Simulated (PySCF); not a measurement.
PBE against PBE0 for molecules with a metal or metalloid centre: HOMO–LUMO gap of the Kohn–Sham levels.

Values in eV, from PySCF. Where two bases are given, the first is that of PBE. PBE0 is a level with its own limits.

```tsv
system	basis	PBE	PBE0	PBE − PBE0
B(Cl)(H)(SeH) singlet	def2-TZVP	4.40	6.39	-1.99
Bi(NMe2)2(TeH) singlet	def2-SVP	2.68	4.58	-1.89
Al(H)(OMe)2 singlet	def2-TZVP	5.49	7.81	-2.32
Te(Br)(GeH3) singlet	def2-TZVP	1.85	3.70	-1.85
Al(Cl)(Me)(SiMe3) singlet	def2-SVP	3.74	5.58	-1.85
Al(OH)(OMe)2 singlet	def2-TZVP	5.15	7.59	-2.44
Cd(SeH)(OSiH3) singlet	def2-TZVP	3.49	5.46	-1.97
Si(CCH)(Me)2(OH) singlet	def2-TZVP	5.72	7.92	-2.20
Ga(OMe)3 singlet	def2-TZVP	4.41	6.94	-2.54
Si(Cl)3(iPr) singlet	def2-TZVP	6.47	8.77	-2.30
Si(Et)(NH2)3 singlet	def2-SVP	5.71	8.13	-2.42
Ge(H)(Cl)2(Et) singlet	def2-TZVP	5.85	8.14	-2.29
Si(GeH3)(OH)(OMe)2 singlet	def2-SVP	6.11	8.32	-2.21
CB(C)[SiH](Cl)Cl singlet	def2-TZVP	3.75	5.91	-2.16
O[Si](O)(O)N[SiH](Cl)Cl singlet	def2-TZVP	6.19	8.56	-2.36
Ga(H)(OH)2(py) singlet	def2-SVP	2.54	5.04	-2.51
Ga(OH)(OMe)2 singlet	def2-TZVP	4.50	7.04	-2.54
O[Si](O)(O)N[SiH](F)F singlet	def2-TZVP	6.58	9.03	-2.45
N[SiH2]OB(O)O singlet	def2-TZVP	5.93	8.25	-2.32
Sn(H)2(NHMe)2 singlet	def2-TZVP	4.25	6.39	-2.14
Al(Me)2(NHiPr) singlet	def2-SVP	4.69	6.76	-2.07
Si(F)(Me) singlet	def2-TZVP	2.53	4.49	-1.96
B(OH)2(SeH) singlet	def2-TZVP	5.03	7.08	-2.05
Sn(H)2(OH)2 singlet	def2-TZVP	5.34	7.95	-2.61
```

The mean difference from PBE0 is -2.23 eV (median -2.25) and the mean absolute one 2.23 eV (median 2.25); PBE lies above in 0 and below in 24 of 24 cases. It is closest for Al(Cl)(Me)(SiMe3) singlet (-1.85), Te(Br)(GeH3) singlet (-1.85), Bi(NMe2)2(TeH) singlet (-1.89) and furthest off for Sn(H)2(OH)2 singlet (-2.61), Ga(OH)(OMe)2 singlet (-2.54), Ga(OMe)3 singlet (-2.54).
